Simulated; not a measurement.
C2H8AlP⁺, that is AlMe2(PH2) with one electron fewer. Total charge 1; doublet. Geometry r2SCAN-D4/def2-SVP, that of the neutral singlet; atoms count from 1.

```xyz
12

Al   -0.003   -0.001   -0.152
C     1.689    0.420    0.741
H     2.544    0.213    0.071
H     1.850   -0.164    1.662
H     1.766    1.489    1.004
C    -1.137   -1.485    0.433
H    -1.449   -1.356    1.485
H    -0.570   -2.433    0.403
H    -2.049   -1.627   -0.169
P    -0.549    1.170   -2.104
H    -1.931    1.322   -1.773
H    -0.161    2.451   -1.602
```

Estimate the Mulliken populations from the PBE0/def2-TZVP orbitals of the program.


```csv
atom,charge (e),spin (α − β)
Al1,0.56,0.09
C2,-0.56,0.08
H3,0.18,0.00
H4,0.20,0.01
H5,0.18,0.00
C6,-0.55,0.08
H7,0.19,0.00
H8,0.19,0.01
H9,0.17,0.00
P10,0.07,0.77
H11,0.18,-0.02
H12,0.17,-0.02
```
Mulliken values depend strongly on the basis.

Where does the spin sit?

Summed by element: Al 0.09, C 0.16, H -0.02, P 0.77, of 1 unpaired in all. Largest on single atoms: P10 0.77, Al1 0.09, C2 0.08.

And the Mayer bond orders between heavy atoms (over 0.3)?

Al1–C2 1.03 (1.96 Å); Al1–C6 1.04 (1.96 Å); Al1–P10 0.77 (2.34 Å).
